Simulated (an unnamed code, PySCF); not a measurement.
Lewis adduct: BFH2 (SMILES BF) (first 4 atoms) with NH3 (SMILES N); geometry from B3LYP-D3(BJ)/def2-TZVP.
(charge 0, multiplicity 1):
```json
[
 {"atom": "B", "x (Å)": "-0.1265", "y (Å)": "-0.3731", "z (Å)": "1.4373"},
 {"atom": "F", "x (Å)": "0.9369", "y (Å)": "0.3792", "z (Å)": "0.9221"},
 {"atom": "H", "x (Å)": "-1.2210", "y (Å)": "0.0935", "z (Å)": "1.2095"},
 {"atom": "H", "x (Å)": "-0.0257", "y (Å)": "-1.5662", "z (Å)": "1.2531"},
 {"atom": "N", "x (Å)": "0.0579", "y (Å)": "-0.1965", "z (Å)": "3.0941"},
 {"atom": "H", "x (Å)": "0.0077", "y (Å)": "0.7869", "z (Å)": "3.3481"},
 {"atom": "H", "x (Å)": "0.9651", "y (Å)": "-0.5522", "z (Å)": "3.3849"},
 {"atom": "H", "x (Å)": "-0.6664", "y (Å)": "-0.7006", "z (Å)": "3.5976"}
]
```

Interaction energies are E(AB) − E(A) − E(B) at the monomers' geometry in the complex; basis-set methods are counterpoise corrected.

Run with the unnamed code; PySCF for the dispersion terms. Each number belongs to the level named beside it.

Q: What is the computed interaction energy (r2SCAN-D3(BJ)/def2-TZVPPD)?

A: -39.9 kcal/mol

Q: Give the interaction energy at the level wB97M-V/def2-TZVPPD.

A: -37.9 kcal/mol

Q: Give the interaction energy at the level BLYP-D4/def2-TZVPPD.

A: -33.6 kcal/mol
